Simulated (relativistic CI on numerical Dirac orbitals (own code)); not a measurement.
## Radial parameters of Rg106+

Computed by Dirac-Coulomb-Breit CI, separate exchange-only KLI orbitals for each configuration, model QED (radiative potential, 1s self-energy scaled to tabulated hydrogen-like ionisation energies up to Z = 110 and extrapolated), unscaled Slater integrals (own radial code, finite nucleus).

Slater integrals F^k, G^k are unscaled and averaged over j, outside the closed core 1s2; ζ comes from projecting the Hamiltonian with its Breit term on Σ l·s of the shell.

- 2s2 2p: ζ(2p) = 5.8659e+07 cm⁻¹; <r>(2p) = 0.03902, <r^2>(2p) = 0.001922 (bohr units).
- 2s 2p2: F^2(2p,2p) = 2.2669e+06, G^1(2s,2p) = 2.6248e+06, ζ(2p) = 5.8668e+07 cm⁻¹; <r>(2s) = 0.03984, <r^2>(2s) = 0.001953, <r>(2p) = 0.03902, <r^2>(2p) = 0.001922 (bohr units).
- 2p3: F^2(2p,2p) = 2.2657e+06, ζ(2p) = 5.868e+07 cm⁻¹; <r>(2p) = 0.03904, <r^2>(2p) = 0.001924 (bohr units).

Averages of the first 10 configurations, taken without configuration mixing, which lowers the lowest level and can move excited configurations by several eV; other configurations of the list can lie among them:

```tsv
Configuration	Parity	States	Average energy above the lowest level (eV)
2s2 2p	odd	6	7269.5
2s 2p2	even	30	14966.8
2p3	odd	20	22779.2
2s2 3s	even	2	30204.2
2s2 3p	odd	6	32504.0
2s2 3d	even	10	34058.6
2p2 3s	even	30	45643.6
2p2 3p	odd	90	47913.3
2s 2p 3s	odd	24	37866.1
2p2 3d	even	150	49472.8
```

The run behind this took 0.41 s of wall time on one thread (processor not recorded).
